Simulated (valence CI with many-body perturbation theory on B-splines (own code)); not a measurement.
## Og85+: calculated level list

Computed by valence CI with perturbative core correlation (CI+MBPT): five valence electrons over a frozen Dirac-Fock core [Ar] 3d10, radial functions for each j: 11 s, 11 p, 10 d, 8 f, 5 g, 2 h, with the one-electron correlation potential Σ1, the two-electron term Σ2, the three-electron term Σ3, Breit, model QED; selected CI, second order for the rest, scaled by the run's own slope (own B-spline code, finite nucleus).

No measured spectrum was set against this ion. As an estimate, large intervals hold to a few tenths of a per cent, small ones and those within an open d or f shell to about a per cent. Among the levels kept, up to 2300 cm⁻¹ of a level comes from second order outside the variational space, and about a tenth of that is noise between levels of different J, which matters for small intervals. The start configuration was taken from a lighter ion of the sequence.

Levels 91 to 135 of 143, with energies above the lowest level, (4s^2 4p1/2^2 4p3/2) J=3/2. "Leading %" is the weight of the configuration and term that name the level; weights of strongly mixed levels are sums over their largest components and can fall short. In the jj column 3d3/2^4 stands for four electrons in 3d with j = 3/2.

| No. | Configuration | Term | J | E (× 10³ cm⁻¹) | Leading % | Second component | Leading jj |
| --- | --- | --- | --- | --- | --- | --- | --- |
| 91 | 4s2 4p 4d2 | 2P° | 1/2 | 19712 | 69 | 21 % 4s2 4p 4d2 4D° | 4s^2 4p1/2 4d5/2^2 (99 %) |
| 92 | 4s 4p3 4f | 2F | 5/2 | 19741 | 34 | 13 % 4s 4p3 4f 4F | 4s 4p1/2^2 4p3/2 4f5/2 (87 %) |
| 93 | 4s 4p3 4f | 2D | 3/2 | 19801 | 36 | 28 % 4s 4p3 4f 4F | 4s 4p1/2^2 4p3/2 4f5/2 (92 %) |
| 94 | 4s 4p3 4f | 2G | 7/2 | 19851 | 21 | 15 % 4s 4p3 4f 4H | 4s 4p1/2^2 4p3/2 4f5/2 (71 %) |
| 95 | 4s 4p3 4f | 4G | 11/2 | 20106 | 52 | 24 % 4s 4p3 4f 6F | 4s 4p1/2^2 4p3/2 4f7/2 (99 %) |
| 96 | 4s 4p3 4f | 4F | 7/2 | 20151 | 29 | 16 % 4s 4p3 4f 2F | 4s 4p1/2^2 4p3/2 4f7/2 (97 %) |
| 97 | 4s 4p3 4f | 4F | 9/2 | 20153 | 43 | 17 % 4s 4p3 4f 2G | 4s 4p1/2^2 4p3/2 4f7/2 (93 %) |
| 98 | 4s2 4p 4d 4f | 4I | 9/2 | 20191 | 59 | 30 % 4s2 4p 4d 4f 2H | 4s^2 4p1/2 4d3/2 4f5/2 (99 %) |
| 99 | 4s 4p3 4f | 2F | 5/2 | 20211 | 32 | 18 % 4s 4p3 4f 4F | 4s 4p1/2^2 4p3/2 4f7/2 (97 %) |
| 100 | 4s 4p3 4f | 2D | 3/2 | 20302 | 45 | 21 % 4s 4p3 4f 4F | 4s 4p1/2^2 4p3/2 4f7/2 (97 %) |
| 101 | 4s2 4p 4d 4f | 4G | 5/2 | 20334 | 40 | 35 % 4s2 4p 4d 4f 2F | 4s^2 4p1/2 4d3/2 4f5/2 (98 %) |
| 102 | 4s 4p3 4f | 2F | 7/2 | 20356 | 36 | 10 % 4s 4p3 4f 4F | 4s 4p1/2^2 4p3/2 4f7/2 (89 %) |
| 103 | 4s 4p3 4f | 2G | 9/2 | 20360 | 37 | 20 % 4s 4p3 4f 4F | 4s 4p1/2^2 4p3/2 4f7/2 (96 %) |
| 104 | 4s2 4p 4d 4f | 4H | 7/2 | 20376 | 46 | 34 % 4s2 4p 4d 4f 2G | 4s^2 4p1/2 4d3/2 4f5/2 (96 %) |
| 105 | 4s 4p3 4f | 2D | 5/2 | 20413 | 34 | 14 % 4s 4p3 4f 2F | 4s 4p1/2^2 4p3/2 4f7/2 (95 %) |
| 106 | 4s2 4p 4d 4f | 2D | 3/2 | 20423 | 40 | 27 % 4s2 4p 4d 4f 4F | 4s^2 4p1/2 4d3/2 4f5/2 (98 %) |
| 107 | 4s2 4p 4d 4f | 2P | 1/2 | 20571 | 43 | 23 % 4s2 4p 4d 4f 4D | 4s^2 4p1/2 4d3/2 4f5/2 (99 %) |
| 108 | 4s2 4p 4d 4f | 2G | 7/2 | 20582 | 39 | 35 % 4s2 4p 4d 4f 4H | 4s^2 4p1/2 4d3/2 4f5/2 (95 %) |
| 109 | 4s2 4p 4d 4f | 2F | 5/2 | 20692 | 40 | 18 % 4s2 4p 4d 4f 4G | 4s^2 4p1/2 4d3/2 4f5/2 (95 %) |
| 110 | 4s2 4p 4d 4f | 2D | 3/2 | 20694 | 42 | 24 % 4s2 4p 4d 4f 4F | 4s^2 4p1/2 4d3/2 4f5/2 (96 %) |
| 111 | 4s2 4p 4d 4f | 2H | 9/2 | 20919 | 27 | 24 % 4s2 4p 4d 4f 4H | 4s^2 4p1/2 4d3/2 4f7/2 (99 %) |
| 112 | 4s2 4p 4d 4f | 4G | 7/2 | 20932 | 25 | 20 % 4s2 4p 4d 4f 4F | 4s^2 4p1/2 4d3/2 4f7/2 (98 %) |
| 113 | 4s2 4p 4d 4f | 4D | 5/2 | 20971 | 26 | 24 % 4s2 4p 4d 4f 4F | 4s^2 4p1/2 4d3/2 4f7/2 (98 %) |
| 114 | 4s2 4p 4d 4f | 2I | 11/2 | 20990 | 32 | 31 % 4s2 4p 4d 4f 4I | 4s^2 4p1/2 4d3/2 4f7/2 (98 %) |
| 115 | 4s2 4p 4d 4f | 4P | 3/2 | 21010 | 30 | 20 % 4s2 4p 4d 4f 4D | 4s^2 4p1/2 4d3/2 4f7/2 (98 %) |
| 116 | 4s2 4p3 | 2P° | 3/2 | 21162 | 50 | 28 % 4s2 4p3 2D° | 4s^2 4p3/2^3 (99 %) |
| 117 | 4s2 4p 4d 4f | 2F | 7/2 | 21225 | 34 | 13 % 4s2 4p 4d 4f 4G | 4s^2 4p1/2 4d3/2 4f7/2 (95 %) |
| 118 | 4s2 4p 4d 4f | 2G | 9/2 | 21254 | 33 | 17 % 4s2 4p 4d 4f 2H | 4s^2 4p1/2 4d3/2 4f7/2 (93 %) |
| 119 | 4s 4p2 4d2 | 4F | 9/2 | 21284 | 34 | 12 % 4s 4p2 4d2 6D | 4s 4p1/2^2 4d5/2^2 (96 %) |
| 120 | 4s2 4p 4d 4f | 2D | 5/2 | 21295 | 33 | 16 % 4s2 4p 4d 4f 4D | 4s^2 4p1/2 4d3/2 4f7/2 (94 %) |
| 121 | 4s 4p2 4d2 | 2D | 5/2 | 21369 | 23 | 13 % 4s 4p2 4d2 4P | 4s 4p1/2^2 4d5/2^2 (95 %) |
| 122 | 4s 4p2 4d2 | 2F | 7/2 | 21464 | 27 | 10 % 4s 4p2 4d2 2G | 4s 4p1/2^2 4d5/2^2 (96 %) |
| 123 | 4s 4p2 4d2 | 2D | 3/2 | 21469 | 27 | 15 % 4s 4p2 4d2 4F | 4s 4p1/2^2 4d5/2^2 (97 %) |
| 124 | 4s 4p2 4d2 | 4P | 1/2 | 21543 | 41 | 20 % 4s 4p2 4d2 2S | 4s 4p1/2^2 4d5/2^2 (98 %) |
| 125 | 4s 4p2 4d 4f | 4H° | 7/2 | 22033 | 45 | 24 % 4s 4p2 4d 4f 6I° | 4s 4p1/2^2 4d3/2 4f5/2 (100 %) |
| 126 | 4s 4p2 4d 4f | 4F° | 3/2 | 22121 | 40 | 17 % 4s 4p2 4d 4f 6G° | 4s 4p1/2^2 4d3/2 4f5/2 (99 %) |
| 127 | 4s 4p2 4d 4f | 4H° | 9/2 | 22125 | 22 | 12 % 4s 4p2 4d 4f 4I° | 4s 4p1/2^2 4d3/2 4f5/2 (99 %) |
| 128 | 4s 4p2 4d 4f | 4F° | 5/2 | 22154 | 20 | 17 % 4s 4p2 4d 4f 2F° | 4s 4p1/2^2 4d3/2 4f5/2 (99 %) |
| 129 | 4s2 4p 4d 4f | 2H | 9/2 | 22212 | 31 | 31 % 4s2 4p 4d 4f 4H | 4s^2 4p1/2 4d5/2 4f5/2 (99 %) |
| 130 | 4s2 4p 4d 4f | 4G | 7/2 | 22218 | 29 | 21 % 4s2 4p 4d 4f 2G | 4s^2 4p1/2 4d5/2 4f5/2 (99 %) |
| 131 | 4s2 4p 4d 4f | 4F | 5/2 | 22235 | 32 | 14 % 4s2 4p 4d 4f 4G | 4s^2 4p1/2 4d5/2 4f5/2 (99 %) |
| 132 | 4s 4p2 4d 4f | 4G° | 5/2 | 22239 | 40 | 15 % 4s 4p2 4d 4f 6H° | 4s 4p1/2^2 4d3/2 4f5/2 (99 %) |
| 133 | 4s2 4p 4d 4f | 4F | 3/2 | 22274 | 32 | 30 % 4s2 4p 4d 4f 4D | 4s^2 4p1/2 4d5/2 4f5/2 (99 %) |
| 134 | 4s 4p2 4d 4f | 4G° | 7/2 | 22287 | 21 | 9 % 4s 4p2 4d 4f 2G° | 4s 4p1/2^2 4d3/2 4f5/2 (98 %) |
| 135 | 4s2 4p 4d 4f | 2I | 11/2 | 22310 | 40 | 21 % 4s2 4p 4d 4f 4I | 4s^2 4p1/2 4d5/2 4f5/2 (97 %) |

Where two levels of one J and parity lie close, their mixing, g and order are uncertain.

Time and hardware: a run of the calculation behind this took 4.3 min on one thread of Arm Neoverse V1. The host was shared with other jobs, which can slow a run.
